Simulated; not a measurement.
Relaxation path of C3H6Al2 (intended: SMILES [AlH2][C]1=C[C@@H]1[AlH2]) (H9 moved onto C3). Calculation: PBE0/def2-TZVP, restricted.

SMILES: [AlH2][C]1=C[C@@H]1[AlH2]
```xyz
11

Al     2.3465    -0.2208     0.0730
C      0.4005    -0.5031     0.1192
C     -0.7963    -1.1366    -0.4021
C     -0.8575    -0.2482     0.6778
Al    -1.5962     1.5340     0.1820
H      3.2365    -0.9773    -1.0158
H      3.0314     0.7713     1.1200
H     -1.2805    -1.8054    -1.1049
H     -0.7034    -1.8971     0.4149
H     -0.6050     2.7192    -0.2212
H     -3.1759     1.7639     0.1572
```
Charge 0, spin multiplicity 1.

Energy above the end point at the optimiser's evaluations (trial steps that it rejected included):

(evaluation, kcal/mol): (1, 84.39); (3, 9.73); (5, 1.66); (7, 1.30); (9, 0.26); (11, 0.23); (13, 0.21); (15, 0.19); (17, 0.15); (19, 0.14); (21, 0.09); (23, 0.07); (25, 0.04); (27, 0.02); (29, 0.01); (31, 0.00); (33, 0.00); (35, 0.00); (37, 0.00); (39, 0.00)

Distances along the way (Å):

| evaluation | C4–H9 | C3–H9 |
|---|---|---|
| 1 | 1.68 | 1.12 |
| 8 | 2.24 | 1.08 |
| 16 | 2.25 | 1.09 |
| 23 | 2.25 | 1.09 |
| 31 | 2.24 | 1.09 |
| 39 | 2.24 | 1.09 |

Outcome: it keeps the bonding that the shown geometry already has, which is not the intended one, SMILES [AlH2][C]1C[C]1[AlH2]; minimum (Cs). The multiplicity was held at 1; other spin states were not compared, and one may lie lower. The intended structure (SMILES [AlH2][C]1=C[C@@H]1[AlH2]) lies 10.2 kcal/mol higher at this level.
